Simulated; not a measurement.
`CCN1BC1` and `CN1BC1` differ in one atom or group.

PBE0-D4/def2-TZVP geometries, multiplicity 1. Each molecule was computed in one conformer, which needn't be the lowest.

| property | `CCN1BC1` |
| --- | --- |
| LUMO energy (ωB97M-V/def2-TZVPP) / eV | 2.04 |
| size of the dipole moment (B3LYP/def2-TZVPP) / D | 1.49 |
| LUMO energy (PBE/def2-TZVPP) / eV | -0.63 |
| LUMO energy (PBE0/def2-TZVPP) / eV | 0.32 |
| HOMO–LUMO gap (PBE0/def2-TZVPP) / eV | 7.47 |
| HOMO energy (B3LYP/def2-TZVPP) / eV | -6.95 |

Q: Give the same properties after the change, and the shifts. (An estimate is asked.)

A: Computed: 
| property | `CN1BC1` | shift |
| --- | --- | --- |
| LUMO energy (ωB97M-V/def2-TZVPP) / eV | 2.03 | -0.01 |
| size of the dipole moment (B3LYP/def2-TZVPP) / D | 1.41 | -0.08 |
| LUMO energy (PBE/def2-TZVPP) / eV | -0.66 | -0.03 |
| LUMO energy (PBE0/def2-TZVPP) / eV | 0.30 | -0.02 |
| HOMO–LUMO gap (PBE0/def2-TZVPP) / eV | 7.50 | 0.03 |
| HOMO energy (B3LYP/def2-TZVPP) / eV | -7.00 | -0.05 |

Dipoles are sizes alone; their direction can turn.

B3LYP here is the variant with VWN-RPA as its local correlation; programs differ in this.

Positive LUMOs are unbound, so they and the gaps depend on the basis.

Wall-clock times of runs on species here (10 to 13 atoms): PBE0-D4/def2-TZVPP single point (2 runs), 2.1 to 2.2 s each on 2 to 4 threads; PBE0-D4/def2-TZVP vibrational analysis, 1.7 min on 2 threads. The processor was Arm Neoverse V2. The hosts were shared, and the program was a development build.
